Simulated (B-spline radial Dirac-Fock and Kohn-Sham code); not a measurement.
Auger decay of the M2 hole in Bh⁺

System: Bh⁺, configuration [Rn] 5f14 6d4 7s2 (predicted ground configuration).

These are calculated numbers from a radial finite-basis atomic code; the model is independent-particle radiative and Coulomb Auger rates from relativistic LDA hole-state orbitals, with Dirac-Fock energies. Kinetic energies are configuration averages from the vacuum level; the two-hole energies are estimated from single-hole states.

```
transition  kinetic energy (eV)  width (meV)  share (%)
   M2-M4N1                114.6          822        4.8
   M2-M4N2                344.0          879        5.1
   M2-M3N4                534.1          223        1.3
   M2-M3N5                631.8          332        1.9
   M2-M5N2                700.4          987        5.8
   M2-M4N3                914.3          310        1.8
   M2-M3N6               1096.9          435        2.5
   M2-M3N7               1125.8          318        1.9
   M2-M4N4               1269.8          277        1.6
   M2-M4N5               1364.6          670        3.9
   M2-M4N6               1834.2         2580       15.1
   M2-M4N7               1859.2         4130       24.2
   M2-M4O1               2051.4          224        1.3
   M2-M4O2               2152.4          195        1.1
   M2-M5N6               2188.1          185        1.1
   M2-M4O5               2479.8          151        0.9
   M2-M5O2               2509.1          160        0.9
   M2-M4O6               2655.7          309        1.8
   M2-M4O7               2659.7          512        3.0
   M2-N2N3               4410.6          171        1.0
   M2-N2N4               4771.1          177        1.0
   M2-N2N5               4860.2          267        1.6
   M2-N2N7               5353.4          170        1.0
   M2-N6N7               6836.4          173        1.0
```

Coster-Kronig rates are the weakest part of this model and often come out 1.5 to 2.5 times too large. The listed channels hold 86 % of the non-radiative rate. Summed by principal shells, of 17.1 eV in all: MMN 73.9 %, MMO 12.6 %, MNN 8.5 %, MNO 3.1 %, MMP 1.0 %, MNP 0.3 %.
